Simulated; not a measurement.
Reactions of F$_{2}$HInSe, SMILES `[F][In]([F])[SeH]`.

Isolated molecules relaxed with PBE0-D4/def2-TZVP; ΔE leaves out vibrations. CCSD(T)/CBS adds triple-zeta CCSD(T) − MP2 to the extrapolated MP2 energy (def2 sets, frozen cores). This one scheme is used for every species. DFT in def2-TZVPP. def2 core potentials past Kr. For In, Se outer-core shells are correlated without core-valence functions, which leaves a few kJ/mol of doubt a bond. Scalar relativity is left out up to krypton. One conformer a species, not always the lowest.

```
                                                                   reaction  CCSD(T)/CBS(def2) (kJ/mol)
                            `[F][In]([F])[SeH]` + H₂ → H₂Se + `[F][InH][F]`                           ?
 `[F][In]([F])[SeH]` + `OC(F)[SiH3]` → `OC(F)([SiH3])[SeH]` + `[F][InH][F]`                         145
`[F][In]([F])[SeH]` + `[AlH2][CH2]Cl` → `Cl[CH2][AlH][SeH]` + `[F][InH][F]`                         -36
                   `[F][In]([F])[SeH]` + `CSC` → `CSC[SeH]` + `[F][InH][F]`                         143
                    `[F][In]([F])[SeH]` + CH₄ → `[CH3][In]([F])[SeH]` + H–F                           ?
                     `[F][In]([F])[SeH]` + HCl → `[F][In]([Cl])[SeH]` + H–F                         -63
                      `[F][In]([F])[SeH]` + H₂S → `[F][In]([F])[SH]` + H₂Se                          25
                      `[F][In]([F])[SeH]` + HCl → `[F][In]([F])[Cl]` + H₂Se                          15
                     `[F][In]([F])[SeH]` + NH₃ → `[NH2][In]([F])[F]` + H₂Se                         103
                 `[F][In]([F])[SeH]` + `FCS` → `FC(S)[SeH]` + `[F][InH][F]`                           ?
```

**Question.** Fill in the missing values. (Best estimate.)

**Answer.** The program gave: `[F][In]([F])[SeH]` + H₂ → H₂Se + `[F][InH][F]`: +83.5 kJ/mol; `[F][In]([F])[SeH]` + CH₄ → `[CH3][In]([F])[SeH]` + H–F: +55.6 kJ/mol; `[F][In]([F])[SeH]` + `FCS` → `FC(S)[SeH]` + `[F][InH][F]`: +154.3 kJ/mol.

Largest T1 diagnostic: 0.017, for `[F][InH][F]`.

Wall times of runs on species here (2 to 10 atoms): PBE0-D4/def2-TZVPP single point (22 runs), 0.05 to 7 s each on 2 to 4 threads; PBE0-D4/def2-TZVP relaxation (22 runs), 0.15 s to 1.8 min each on 2 to 4 threads; CCSD(T)/def2-TZVPP single point (22 runs), 0.1 s to 3.1 min each on 2 to 4 threads, plus one NVIDIA H100 GPU for one of the runs; PBE0-D4/def2-TZVP vibrational analysis (20 runs), 0.15 s to 4.3 min each on 2 to 4 threads. They ran on various AMD EPYC, Arm Neoverse and Intel Xeon processors (where recorded). Some hosts and some GPUs were shared, so the times are rough. The program was a development build.
